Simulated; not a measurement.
Q: These are the eigenvalues of the occupied orbitals of an atom or ion with whole-number occupations (hartree). Calculated with a radial shooting solver on a logarithmic mesh with Libxc functionals: non-relativistic Kohn-Sham, LDA (Slater exchange, Perdew-Wang correlation), spin-polarised, spherical densities, point nucleus.

orbital  eigenvalue
1s up     -3858.116
1s down   -3858.115
2s up     -672.0518
2s down   -672.0485
2p up     -650.8433
2p down   -650.8413
3s up     -170.4673
3s down   -170.4376
3p up     -160.0101
3p down   -159.9825
3d up     -140.4096
3d down   -140.3884
4s up     -43.36526
4s down   -43.34859
4p up     -38.50333
4p down   -38.48598
4d up     -29.41148
4d down   -29.39213
4f up     -16.77881
4f down   -16.75229
5s up      -9.46157
5s down    -9.35352
5p up      -7.55656
5p down    -7.44343
5d up      -4.21576
5d down    -4.09294
6s up      -1.42940
6s down    -1.33915
6p up      -0.90635
6p down    -0.83211
5f up      -0.45466
7s up      -0.19843
7d up      -0.02922

Which element is it, and in what charge state? The configuration may be excited. Open shells, if any, are filled with parallel spins first.

A: Z = 94, plutonium, charge 0: Pu in [Rn] 5f6 7s1 7d1. The list shows which subshells hold electrons but not how many an open one holds; the 1s level, -3858.1 hartree, gives Z - s = 87.8 by -(Z - s)^2/2, which with screening narrows Z to a few neighbours, and the depths of the outer levels then fix element, charge and occupations together.

The calculation behind this needed 0.42 s on one thread of Intel Xeon Platinum 8259CL. The host was shared, so the time is rough.
